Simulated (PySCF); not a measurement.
PBE against CAM-B3LYP for molecules with a metal or metalloid centre: HOMO–LUMO gap of the Kohn–Sham levels.

Values in eV, from PySCF. Where two bases are given, the first is that of PBE. CAM-B3LYP is a level with its own limits.

| system | basis | PBE | CAM-B3LYP | PBE − CAM-B3LYP |
|---|---|---|---|---|
| Mg(NH2)(SeH) singlet | def2-TZVP | 3.31 | 7.56 | -4.25 |
| Be(NH2)(SiMe3) singlet | def2-SVP | 4.59 | 8.86 | -4.27 |
| C[Si](O)(O)[GeH3] singlet | def2-TZVP | 5.79 | 9.99 | -4.20 |
| [OH][Al]([OH])[Si](O)(O)O singlet | def2-TZVP | 5.14 | 9.54 | -4.40 |
| Na(OH) singlet | def2-TZVP | 1.90 | 5.87 | -3.97 |
| Al2(mu-OH)2(OH)4 singlet | def2-TZVP | 5.47 | 10.35 | -4.88 |
| Si(F)(H)(SiH3)2 singlet | def2-TZVP | 4.96 | 9.27 | -4.32 |
| [OH][Al]([OH])[O][GeH3] singlet | def2-TZVP | 5.42 | 10.16 | -4.73 |
| F[SiH2][SiH2][SiH](F)F singlet | def2-TZVP | 5.08 | 9.44 | -4.36 |
| Ge(H)(F)(Vi)2 singlet | def2-TZVP | 5.14 | 9.74 | -4.60 |
| [CH3][Al]([CH3])[O][SiH2][O][Al]([OH])[OH] singlet | def2-SVP | 5.18 | 9.55 | -4.37 |
| In(H)2(SiMe3) singlet | def2-TZVP | 3.19 | 6.93 | -3.74 |
| CB(C)S[SiH3] singlet | def2-TZVP | 4.99 | 9.50 | -4.51 |
| Al(H)(OH)(OtBu) singlet | def2-SVP | 5.91 | 10.56 | -4.66 |
| C[SiH2]C[SiH2]N(C)C singlet | def2-SVP | 5.05 | 9.69 | -4.64 |
| isotetrasilane singlet | def2-TZVP | 5.88 | 10.02 | -4.14 |
| Al(Me)2(iPr) singlet | def2-SVP | 4.12 | 8.43 | -4.30 |
| Ga(Me)2(SiMe3) singlet | def2-SVP | 3.44 | 7.43 | -3.99 |
| In(Et)(Vi)(OMe) singlet | def2-SVP | 3.52 | 7.79 | -4.27 |
| F[SiH](F)[SiH2][SiH](Cl)Cl singlet | def2-TZVP | 5.06 | 9.44 | -4.38 |
| Sn(Cl)(SiH3)3 singlet | def2-TZVP | 4.34 | 8.38 | -4.04 |
| Bi(Cl)(OH)2 singlet | def2-TZVP | 4.67 | 9.25 | -4.58 |
| Cd(OH)(GeH3) singlet | def2-TZVP | 4.50 | 8.83 | -4.33 |
| Si(F)2(SH)2 singlet | def2-TZVP | 5.58 | 10.22 | -4.64 |

The mean difference from CAM-B3LYP is -4.36 eV (median -4.35) and the mean absolute one 4.36 eV (median 4.35); PBE lies above in 0 and below in 24 of 24 cases. It is closest for In(H)2(SiMe3) singlet (-3.74), Na(OH) singlet (-3.97), Ga(Me)2(SiMe3) singlet (-3.99) and furthest off for Al2(mu-OH)2(OH)4 singlet (-4.88), [OH][Al]([OH])[O][GeH3] singlet (-4.73), Al(H)(OH)(OtBu) singlet (-4.66).
